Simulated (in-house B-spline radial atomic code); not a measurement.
Removing one electron from At3+

Closed shell [Xe] 4f14 5d10 6s2 (6p1/2)2. Computed with an all-electron radial atomic-structure program (B-spline basis): Koopmans values of Dirac-Hartree-Fock plus a diagonal self-energy, in second order or with its direct term screened (direct RPA, with the hole-particle interaction, or full time-dependent Hartree-Fock), linearised in energy; no-pair Dirac-Coulomb Hamiltonian, finite nucleus. Shifts add to the Koopmans value (the ΔSCF shift is orbital relaxation alone); the final value takes TDHF screening with Breit and QED.

The shells are closed in jj coupling only; the real ground state mixes other jj configurations.

Command:
```bash
python run_mb.py task.json out
```
Settings (nuclear radius in fm, box in bohr, cutoff in hartree; a minus after a letter marks j = l - 1/2):
```
basis_form          2
Z                   85
core_configuration  [Xe] 4f14 5d10 6s2 6p-2
rms_radius          5.53912
mass_number         210
speed_of_light      137.036
box_radius          13.958
lmax                7
intervals           62
virtual_cutoff      28900.0
```

Cost of the run: 2.2 min on 1 thread of Intel(R) Xeon(R) Platinum 8259CL CPU @ 2.50GHz (shared host).

Energies in eV:

```
subshell  Koopmans  ΔSCF shift  second order  direct RPA  hole-particle  TDHF  Breit + QED  final
   6p1/2     39.01      -0.320             ?           ?              ?     ?            ?      ?
```

(1) What does the self-energy do to 6p1/2?

## Answers

(1) It shifts the removal energy by 0.880 eV in second order, 0.775 with direct RPA, 0.789 with the hole-particle term and 0.837 with TDHF screening (quasi-particle weight 0.968); Breit and QED add -0.060 eV. The final value is 39.79 eV, against 39.650 eV (NIST, semi-empirical).
